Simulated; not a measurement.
Reactions of `N[SiH2]B[CH2][AlH2]`.

Program: an electronic-structure code. Geometries: PBE0-D4/def2-TZVP. ΔE: electronic, gas phase. CBS: MP2 limit from def2 TZ/QZ plus the TZ coupled-cluster correction, frozen cores. This one scheme is used for every species. Functionals use def2-TZVPP. Elements past krypton have def2 core potentials. For I outer-core shells are correlated without core-valence functions, which leaves a few kJ/mol of doubt a bond. One conformer a species, not always the lowest. Close contacts that the SMILES don't draw, and that count in the energies: H···Al 1.86 Å in `N[SiH2]B[CH2][AlH2]`; H···Al 1.95 Å in `BN([SiH3])[CH2][AlH2]`.

```csv
reaction,HF/CBS(def2) (kJ/mol),B2PLYP (kJ/mol),MP2/CBS(def2) (kJ/mol)
`N[SiH2]B[CH2][AlH2]` + NH₃ → `NB[SiH2]N` + `[CH3][AlH2]`,-112,-77,-58
`N[SiH2]B[CH2][AlH2]` + `FBF` → `F[B](F)[AlH2]` + `CB[SiH2]N`,55,96,118
`N[SiH2]B[CH2][AlH2]` + H₂ → `B[SiH2]N` + `[CH3][AlH2]`,-17,46,70
`N[SiH2]B[CH2][AlH2]` + H₂O → `OB[CH2][AlH2]` + `N[SiH3]`,-182,-136,-117
`N[SiH2]B[CH2][AlH2]` + `BN(C)[SiH3]` → `BN([SiH3])[CH2][AlH2]` + `CB[SiH2]N`,27,56,65
`N[SiH2]B[CH2][AlH2]` + HI → `N[SiH2]I` + `B[CH2][AlH2]`,-139,-96,-101
`N[SiH2]B[CH2][AlH2]` + H₂ → `CB[SiH2]N` + `[AlH3]`,-22,41,66
`N[SiH2]B[CH2][AlH2]` + `CCO` → `CC[O][AlH2]` + `CB[SiH2]N`,-130,-84,-67
`N[SiH2]B[CH2][AlH2]` + `CS[SiH2]O` → `CS[SiH2][SiH2]N` + `OB[CH2][AlH2]`,-49,-26,-16
`N[SiH2]B[CH2][AlH2]` + CH₃OH → `CO[CH2][AlH2]` + `B[SiH2]N`,116,167,191
```

(1) Give the CCSD(T)/CBS values in the same order. (An estimate is asked.)

Largest T1 diagnostic: 0.014, for `F[B](F)[AlH2]`.

Answers

(1) The program gave: -60, 106, 62, -114, 61, -88, 57, -67, -18, 182 kJ/mol.

Wall times of runs on species here (2 to 14 atoms): PBE0-D4/def2-TZVPP single point (24 runs), 0.05 to 5.5 s each on 2 to 4 threads, plus one NVIDIA H100 GPU for one of the runs; PBE0-D4/def2-TZVP vibrational analysis (21 runs), 0.15 s to 3.8 min each on 2 to 4 threads. They ran on various AMD EPYC and Arm Neoverse processors (where recorded). Some hosts and some GPUs were shared with other jobs. The program was a development build.
